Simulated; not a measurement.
Ionisation ladder of strontium, from Sr to Sr21+. Each ion is in the ground configuration listed by NIST, and IE = E(next ion) - E(this ion). Method: Dirac Kohn-Sham, BLYP, spin-unpolarised, spherical densities, finite nucleus; open shells fill j = l - 1/2 first; Fermi nuclear charge, rms radius 4.224 fm; computed with a radial shooting solver on a logarithmic mesh with Libxc functionals.

Sr: configuration [Kr] 5s2; E (hartree) -3180.24908; IE, Delta-SCF (eV) 5.808; -e(HOMO) (eV) 3.376; HOMO 5s1/2; <r> HOMO (bohr) 4.31; IE, NIST (eV) 5.695; kind exp.; error (eV) +0.114
Sr+: configuration [Kr] 5s1; E (hartree) -3180.03562; IE, Delta-SCF (eV) 11.125; -e(HOMO) (eV) 8.368; HOMO 5s1/2; <r> HOMO (bohr) 3.87; IE, NIST (eV) 11.030; kind exp.; error (eV) +0.095
Sr2+: configuration [Kr]; E (hartree) -3179.62679; IE, Delta-SCF (eV) 42.658; -e(HOMO) (eV) 35.937; HOMO 4p3/2; <r> HOMO (bohr) 1.56; IE, NIST (eV) 42.884; kind exp.; error (eV) -0.225
Sr3+: configuration [Ar] 3d10 4s2 4p5; E (hartree) -3178.05912; IE, Delta-SCF (eV) 56.659; -e(HOMO) (eV) 49.524; HOMO 4p3/2; <r> HOMO (bohr) 1.50; IE, NIST (eV) 56.280; kind semi-emp.; error (eV) +0.379
Sr4+: configuration [Ar] 3d10 4s2 4p4; E (hartree) -3175.97695; IE, Delta-SCF (eV) 71.420; -e(HOMO) (eV) 63.920; HOMO 4p3/2; <r> HOMO (bohr) 1.45; IE, NIST (eV) 71; kind semi-emp.; error (eV) +0.720
Sr5+: configuration [Ar] 3d10 4s2 4p3; E (hartree) -3173.35231; IE, Delta-SCF (eV) 86.858; -e(HOMO) (eV) 79.033; HOMO 4p3/2; <r> HOMO (bohr) 1.41; IE, NIST (eV) 88; kind theory; error (eV) -1.142
Sr6+: configuration [Ar] 3d10 4s2 4p2; E (hartree) -3170.16035; IE, Delta-SCF (eV) 104.66; -e(HOMO) (eV) 96.420; HOMO 4p1/2; <r> HOMO (bohr) 1.35; IE, NIST (eV) 104; kind theory; error (eV) +0.7
Sr7+: configuration [Ar] 3d10 4s2 4p1; E (hartree) -3166.31434; IE, Delta-SCF (eV) 121.47; -e(HOMO) (eV) 112.98; HOMO 4p1/2; <r> HOMO (bohr) 1.31; IE, NIST (eV) 121.2; kind semi-emp.; error (eV) +0.3
Sr8+: configuration [Ar] 3d10 4s2; E (hartree) -3161.85038; IE, Delta-SCF (eV) 160.08; -e(HOMO) (eV) 150.83; HOMO 4s1/2; <r> HOMO (bohr) 1.20; IE, NIST (eV) 158.3; kind semi-emp.; error (eV) +1.8
Sr9+: configuration [Ar] 3d10 4s1; E (hartree) -3155.96743; IE, Delta-SCF (eV) 178.94; -e(HOMO) (eV) 169.40; HOMO 4s1/2; <r> HOMO (bohr) 1.18; IE, NIST (eV) 177.3; kind exp.; error (eV) +1.6
Sr10+: configuration [Ar] 3d10; E (hartree) -3149.39161; IE, Delta-SCF (eV) 323.54; -e(HOMO) (eV) 302.57; HOMO 3d5/2; <r> HOMO (bohr) 0.487; IE, NIST (eV) 324.1; kind exp.; error (eV) -0.5
Sr11+: configuration [Ar] 3d9; E (hartree) -3137.50161; IE, Delta-SCF (eV) 366.70; -e(HOMO) (eV) 344.82; HOMO 3d5/2; <r> HOMO (bohr) 0.474; IE, NIST (eV) 362; kind theory; error (eV) +4.7
Sr12+: configuration [Ar] 3d8; E (hartree) -3124.02577; IE, Delta-SCF (eV) 411.61; -e(HOMO) (eV) 388.86; HOMO 3d5/2; <r> HOMO (bohr) 0.463; IE, NIST (eV) 408; kind theory; error (eV) +3.6
Sr13+: configuration [Ar] 3d7; E (hartree) -3108.89933; IE, Delta-SCF (eV) 458.24; -e(HOMO) (eV) 434.65; HOMO 3d5/2; <r> HOMO (bohr) 0.452; IE, NIST (eV) 454; kind theory; error (eV) +4.2
Sr14+: configuration [Ar] 3d6; E (hartree) -3092.05915; IE, Delta-SCF (eV) 506.55; -e(HOMO) (eV) 482.12; HOMO 3d5/2; <r> HOMO (bohr) 0.442; IE, NIST (eV) 499; kind theory; error (eV) +7.6
Sr15+: configuration [Ar] 3d5; E (hartree) -3073.44362; IE, Delta-SCF (eV) 556.50; -e(HOMO) (eV) 531.26; HOMO 3d5/2; <r> HOMO (bohr) 0.432; IE, NIST (eV) 562; kind theory; error (eV) -5.5
Sr16+: configuration [Ar] 3d4; E (hartree) -3052.99245; IE, Delta-SCF (eV) 610.72; -e(HOMO) (eV) 584.56; HOMO 3d3/2; <r> HOMO (bohr) 0.421; IE, NIST (eV) 612; kind theory; error (eV) -1.3
Sr17+: configuration [Ar] 3d3; E (hartree) -3030.54892; IE, Delta-SCF (eV) 664.09; -e(HOMO) (eV) 637.15; HOMO 3d3/2; <r> HOMO (bohr) 0.413; IE, NIST (eV) 665; kind theory; error (eV) -0.9
Sr18+: configuration [Ar] 3d2; E (hartree) -3006.14397; IE, Delta-SCF (eV) 719.01; -e(HOMO) (eV) 691.30; HOMO 3d3/2; <r> HOMO (bohr) 0.405; IE, NIST (eV) 722; kind theory; error (eV) -3.0
Sr19+: configuration [Ar] 3d1; E (hartree) -2979.72080; IE, Delta-SCF (eV) 775.44; -e(HOMO) (eV) 746.98; HOMO 3d3/2; <r> HOMO (bohr) 0.397; IE, NIST (eV) 774; kind theory; error (eV) +1.4
Sr20+: configuration [Ar]; E (hartree) -2951.22404; IE, Delta-SCF (eV) 934.18; -e(HOMO) (eV) 908.05; HOMO 3p3/2; <r> HOMO (bohr) 0.434; IE, NIST (eV) 932; kind semi-emp.; error (eV) +2.2
Sr21+: configuration [Ne] 3s2 3p5; E (hartree) -2916.89340; IE, Delta-SCF (eV) 986.94; -e(HOMO) (eV) 960.44; HOMO 3p3/2; <r> HOMO (bohr) 0.429; IE, NIST (eV) 982; kind semi-emp.; error (eV) +4.8

Reference values: NIST Atomic Spectra Database (exp. = measured, semi-emp. = semi-empirical, theory = theoretical value adopted there). Errors are taken from the NIST values before rounding. The ionisation energy per charge of the ion left behind rises most, in proportion, at Sr2+ ([Kr]), from 5.562 to 14.219 eV. Against the entries that are not theoretical the mean signed error is +0.6 % and the largest +2.0 %. Spin polarisation and multiplet splitting are left out, so open shells lie too high by an amount that depends on their filling.

Beside tabulated values, note that spin-unpolarised runs miss the spin-polarisation part of the exchange energy of open shells.

Timing: 23 timed runs behind this took 0.08 to 0.17 s of wall time each (median 0.11 s), on one thread (processor not recorded).
